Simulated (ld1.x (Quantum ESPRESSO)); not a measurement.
# U: ultrasoft pseudisation with LDA (PZ), fully relativistic reference atom.

```
Element                 : U
Generator               : ld1.x (Quantum ESPRESSO) 7.5
Type                    : ultrasoft
Functional              : LDA (PZ)
Relativity              : fully relativistic
Frozen core             : [Rn]
Valence charge          : 6
Reference configuration : 5f3 6d2 7s1 7p0
Partial waves           : 7s (bound): rcut 2.95, rcutus 3.25 bohr; 7s channel at 1.75 Ry: rcut 2.95, rcutus 3.25 bohr; 7p (bound, empty): rcut 3.45, rcutus 4.35 bohr; 7p channel at 0.3 Ry: rcut 3.45, rcutus 4.35 bohr; 6d (bound): rcut 2.20, rcutus 2.80 bohr; 6d channel at 1 Ry: rcut 2.20, rcutus 2.80 bohr; 5f (bound): rcut 1.10, rcutus 1.30 bohr; 5f channel at 4.8 Ry: rcut 1.10, rcutus 1.30 bohr
Local potential         : all-electron potential smoothed inside 3.15 bohr (lloc = -2)
Core correction         : Bessel-smoothed model core inside 0.70 bohr
Augmentation charge     : built from norm-conserving waves at rcut, not smoothed further
```

Open shells are filled in proportion to 2j + 1 (rel_dist='average').

All-electron outer shells of the reference configuration (LDA (PZ), scalar-relativistic, ld1.x):

| shell | level (eV) | outermost node (bohr) | outermost maximum (bohr) |
| --- | --- | --- | --- |
| 6s | -47.25 | 0.78 | 1.35 |
| 6p | -22.59 | 0.89 | 1.61 |
| 7s | -4.11 | 1.75 | 3.50 |
| 5f | -2.71 | 0.44 | 1.07 |
| 6d | -2.03 | 1.07 | 2.47 |
| 7p | -1.12 | 2.23 | 5.16 |

(1) Is a potential produced?

## Answers

(1) No. ld1.x (Quantum ESPRESSO) 7.5 stopped with "run_pseudo: Errors in PS-KS equation": the pseudo-atom solver did not find the valence states with the expected number of nodes, which is the usual sign of a ghost state. Before that it printed "Warning: n=1, l=0 expected 0 nodes, found 1".

Timing: the run behind this lasted 1.1 s of wall time on one thread (processor not recorded).
